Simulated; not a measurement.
All-electron atom: K7+ in [Ne] 3s1 3p1 (not the ground configuration). Calculated with a radial shooting solver on a logarithmic mesh with Libxc functionals: scalar-relativistic Kohn-Sham, PBEsol, spin-polarised, spherical densities, finite nucleus; open shells are filled with parallel spins first; Fermi nuclear charge, rms radius 3.4349 fm.

Radial electron density D(r) = 4 pi r^2 rho(r):

```
   r/bohr * D(r) (the largest magnitude, 22.2, reaches the edge; | marks zero)
 0.002958 |*
 0.003336 |*
 0.003731 | *
 0.004173 | *
 0.004705 |  *
 0.005263 |  *
 0.005886 |   *
 0.006637 |    *
 0.007423 |     *
 0.008303 |      *
 0.009362 |        *
  0.01047 |          *
  0.01171 |            *
  0.01321 |              *
  0.01477 |                 *
  0.01652 |                    *
  0.01863 |                        *
  0.02083 |                           *
   0.0233 |                               *
  0.02628 |                                    *
  0.02939 |                                        *
  0.03287 |                                            *
  0.03706 |                                               *
  0.04146 |                                                  *
  0.04637 |                                                     *
  0.05228 |                                                      *
  0.05848 |                                                      *
  0.06541 |                                                     *
  0.07375 |                                                  *
  0.08249 |                                               *
  0.09226 |                                            *
    0.104 |                                         *
   0.1164 |                                      *
   0.1301 |                                     *
   0.1467 |                                      *
   0.1641 |                                        *
   0.1836 |                                            *
    0.207 |                                                *
   0.2315 |                                                    *
    0.259 |                                                      *
    0.292 |                                                      *
   0.3266 |                                                   *
   0.3653 |                                              *
   0.4118 |                                      *
   0.4606 |                             *
   0.5152 |                      *
   0.5809 |               *
   0.6498 |          *
   0.7268 |       *
   0.8195 |      *
   0.9166 |      *
    1.025 |     *
    1.156 |    *
    1.293 |   *
    1.446 |  *
     1.63 | *
    1.824 |*
     2.04 *
      2.3 *
    2.572 *
    2.877 *
    3.244 *
    3.629 *
```

D(r) has 2 maxima, at r = 0.0553, 0.274 bohr, and minima at 0.132 bohr, inside which lie 2.16 electrons.

Run time: the run behind this took 0.09 s of wall time on one thread (processor not recorded).
